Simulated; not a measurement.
Problem. Predict a relaxed structure of Cu(acac)(SMe2) (C7H13CuO2S), charge 0, singlet, at PBE-D4/def2-SVP.

Solution. 
```xyz
24

Cu    0.297    0.791   -0.380
O     0.605    0.250    1.482
C     0.778   -0.979    1.792
C     1.004   -1.245    3.270
C     0.780   -2.080    0.897
C     0.599   -2.033   -0.509
C     0.639   -3.334   -1.290
O     0.397   -0.983   -1.213
H     1.130   -2.317    3.508
H     1.904   -0.690    3.609
H     0.150   -0.839    3.850
H     0.943   -3.073    1.339
H     0.825   -4.220   -0.656
H     1.428   -3.270   -2.068
H    -0.322   -3.468   -1.829
S    -0.093    2.729   -1.231
C    -1.154    3.623   -0.036
C    -1.299    2.481   -2.586
H    -2.047    3.022    0.222
H    -1.455    4.606   -0.450
H    -0.541    3.770    0.872
H    -2.185    1.923   -2.226
H    -1.602    3.457   -3.015
H    -0.780    1.879   -3.354
```
Point group Cs (tolerance 0.1 Å). The metal has 3 neighbours: O 1.96 Å, O 1.96 Å, S 2.15 Å. This is one stationary point.

The PBE-D4/def2-SVP relaxation behind this (24 atoms in its input) took 15 s (wall time) on one NVIDIA H100 GPU, with 2 threads of AMD EPYC 7R13. The host and GPU were shared, and the program was a development build.
